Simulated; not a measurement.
Spin polarisation of the 5f8 shell in Bk3+. Start: [Rn] 5f(up 4, down 4); electrons of 5f are moved from spin down to spin up, other shells keep equal spins. All-electron calculation, scalar-relativistic Kohn-Sham, PBEsol, spin-polarised, spherical densities, finite nucleus; Fermi nuclear charge, rms radius of each element as measured or else 0.836 A^(1/3) + 0.57 fm. Program: a radial shooting solver on a logarithmic mesh with Libxc functionals.

moment (Bohr magnetons)  E - E(0) (eV)  e(5f up) (eV)  e(5f down) (eV)  6p down minus up (eV)
0                                0.000        -31.846          -31.846                  0.000
1                               -0.145        -32.127          -31.546                  0.392
2                               -0.581        -32.389          -31.227                  0.784
3                               -1.307        -32.633          -30.888                  1.178
4                               -2.325        -32.858          -30.529                  1.575
5                               -3.636        -33.064          -30.149                  1.975
6                               -5.241        -33.251          -29.746                  2.379

At moment 6 the spin-polarisation energy is -5.241 eV and the 5f exchange splitting 3.505 eV, that is 0.584 eV per Bohr magneton; E = -I m^2/4 would give I = 0.582 eV.

Timing: 7 timed runs behind this took 0.43 s of wall time each, on one thread (processor not recorded).
